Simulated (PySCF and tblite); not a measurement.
Results of a calculation; reference values are marked as such.
C₈H₁₀, numbered as in [CH:1]#[C:2][C@@H:3]1[CH2:4][CH2:5][C@@H:6]2[CH2:7][C@H:8]12.

Level: PBE0-D3(BJ)/def2-SVP (IEF-PCM, dimethylsulfoxide)//GFN2-xTB, thermal terms from GFN2-xTB, symmetry numbers and mirror pairs counted. Conformers within 3 kcal/mol (GFN2-xTB free energy) were kept, 9 at most. Of two unlike H on one atom, a is the less shielded (wB97X-D/pcSseg-1 (IEF-PCM, dimethylsulfoxide)). Codes: tblite and PySCF.

An NOE distance is ⟨r⁻⁶⟩^(−1/6) over all pairs of like atoms and, for the average, over conformers.

The 5-ring runs over atoms 3–4–5–6–8.

| conformer | shape | weight % |
| --- | --- | --- |
| 1 | 5-ring envelope (ring torsions 28, -17, 0, 17, -27°) | 99.9 |
| 2 | 5-ring envelope (ring torsions -28, 18, -1, -16, 28°) | 0.1 |

Problem. Which H–H contacts under 3.5 Å would NOEs report (pairs on one atom left out) at 298.15 K?

Solution. 
```json
{"pair": "H4b ··· H7b", "in 1 (Å)": "2.31", "in 2 (Å)": "3.75", "average (Å)": "2.31"}
{"pair": "H4b ··· H5b", "in 1 (Å)": "2.38", "in 2 (Å)": "2.40", "average (Å)": "2.38"}
{"pair": "H3 ··· H4a", "in 1 (Å)": "2.39", "in 2 (Å)": "2.34", "average (Å)": "2.39"}
{"pair": "H4a ··· H5a", "in 1 (Å)": "2.39", "in 2 (Å)": "2.36", "average (Å)": "2.39"}
{"pair": "H3 ··· H8", "in 1 (Å)": "2.48", "in 2 (Å)": "2.41", "average (Å)": "2.48"}
{"pair": "H5a ··· H6", "in 1 (Å)": "2.48", "in 2 (Å)": "2.43", "average (Å)": "2.48"}
{"pair": "H6 ··· H7a", "in 1 (Å)": "2.53", "in 2 (Å)": "2.54", "average (Å)": "2.53"}
{"pair": "H7a ··· H8", "in 1 (Å)": "2.53", "in 2 (Å)": "2.53", "average (Å)": "2.53"}
{"pair": "H6 ··· H8", "in 1 (Å)": "2.65", "in 2 (Å)": "2.64", "average (Å)": "2.65"}
{"pair": "H5b ··· H6", "in 1 (Å)": "2.73", "in 2 (Å)": "2.94", "average (Å)": "2.73"}
{"pair": "H4a ··· H5b", "in 1 (Å)": "2.74", "in 2 (Å)": "3.03", "average (Å)": "2.74"}
{"pair": "H5b ··· H7b", "in 1 (Å)": "2.92", "in 2 (Å)": "2.44", "average (Å)": "2.92"}
{"pair": "H3 ··· H4b", "in 1 (Å)": "3.03", "in 2 (Å)": "2.75", "average (Å)": "3.03"}
{"pair": "H4b ··· H5a", "in 1 (Å)": "3.04", "in 2 (Å)": "2.74", "average (Å)": "3.03"}
{"pair": "H3 ··· H5a", "in 1 (Å)": "3.06", "in 2 (Å)": "4.12", "average (Å)": "3.06"}
{"pair": "H7b ··· H8", "in 1 (Å)": "3.10", "in 2 (Å)": "3.09", "average (Å)": "3.10"}
{"pair": "H6 ··· H7b", "in 1 (Å)": "3.11", "in 2 (Å)": "3.10", "average (Å)": "3.11"}
```

Longer pairs under the limit may be missing.

Cost: the run behind this (18 atoms in its input) needed 1.9 min on one thread of Intel Xeon 6975P-C. The host was shared with other jobs, which can slow a run.
